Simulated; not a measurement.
Reactions of CH₈O₂Si₂, SMILES `CO[SiH2][SiH2]O`.

Isolated molecules relaxed with PBE0-D4/def2-TZVP; ΔE leaves out vibrations. CCSD(T)/CBS adds triple-zeta CCSD(T) − MP2 to the extrapolated MP2 energy (def2 sets, frozen cores). This one scheme is used for every species. Functionals use def2-TZVPP. No spin–orbit coupling; open shells (•) take unrestricted orbitals. Elements past krypton have def2 core potentials. For In, Se outer-core shells are correlated without core-valence functions, which leaves a few kJ/mol of doubt a bond. Scalar relativity is left out up to krypton. One conformer a species, not always the lowest.

```json
{"reaction": "`CO[SiH2][SiH2]O` → `O[SiH2]C(O)[SiH3]`", "ωB97M-V (kcal/mol)": "21.1", "CCSD(T)/CBS(def2) (kcal/mol)": "22.4"}
{"reaction": "`CO[SiH2][SiH2]O` + `F[SiH2]P` → `O[SiH2][SiH2]P` + `CO[SiH2]F`", "ωB97M-V (kcal/mol)": "-8.9", "CCSD(T)/CBS(def2) (kcal/mol)": "-9.4"}
{"reaction": "`CO[SiH2][SiH2]O` + `C[Se]P` → `CO[SiH2]P` + `C[Se][SiH2]O`", "ωB97M-V (kcal/mol)": "-19.1", "CCSD(T)/CBS(def2) (kcal/mol)": "-19.1"}
{"reaction": "`CO[SiH2][SiH2]O` → `[CH2]` (triplet) + `O[SiH2][SiH2]O`", "ωB97M-V (kcal/mol)": "92.5", "CCSD(T)/CBS(def2) (kcal/mol)": "91.3"}
{"reaction": "`CO[SiH2][SiH2]O` + `C=CCF` → `C=C[SiH2]O` + `CO[SiH2]CF`", "ωB97M-V (kcal/mol)": "-6.2", "CCSD(T)/CBS(def2) (kcal/mol)": "-5.4"}
{"reaction": "`CO[SiH2][SiH2]O` → `C[O]`• + `O[SiH2][SiH2]`•", "ωB97M-V (kcal/mol)": "110.8", "CCSD(T)/CBS(def2) (kcal/mol)": "113.3"}
{"reaction": "`CO[SiH2][SiH2]O` + `[OH][In]([OH])[F]` → `CO[SiH](O)[SiH2]O` + `[OH][InH][F]`", "ωB97M-V (kcal/mol)": "-22.6", "CCSD(T)/CBS(def2) (kcal/mol)": "-20.7"}
{"reaction": "`CO[SiH2][SiH2]O` → `CO[SiH3]` + `O[SiH]`", "ωB97M-V (kcal/mol)": "38.9", "CCSD(T)/CBS(def2) (kcal/mol)": "41.2"}
{"reaction": "`CO[SiH2][SiH2]O` → `OC(O)[SiH2][SiH3]`", "ωB97M-V (kcal/mol)": "54.2", "CCSD(T)/CBS(def2) (kcal/mol)": "55.6"}
{"reaction": "`CO[SiH2][SiH2]O` + H₂S → `O[SiH2][SiH2]S` + CH₃OH", "ωB97M-V (kcal/mol)": "6.2", "CCSD(T)/CBS(def2) (kcal/mol)": "5.8"}
```

Largest T1 diagnostic: 0.019, for `C[O]`•.

Wall-clock times of runs on species here (3 to 14 atoms): PBE0-D4/def2-TZVPP single point (24 runs), 0.25 to 5.5 s each on 2 to 4 threads, plus one NVIDIA H100 GPU for one of the runs; wB97M-V/def2-TZVPP single point (24 runs), 0.7 to 23 s each on 2 to 4 threads, plus one NVIDIA H100 GPU for one of the runs; PBE0-D4/def2-TZVP relaxation (24 runs), 0.6 to 75 s each on 2 to 4 threads, plus one NVIDIA H100 GPU for one of the runs; PBE0-D4/def2-TZVP vibrational analysis (16 runs), 1.9 s to 4 min each on 2 to 4 threads. They ran on various AMD EPYC, Arm Neoverse and Intel Xeon processors (where recorded). Some hosts and some GPUs were shared with other jobs. The program was a development build.
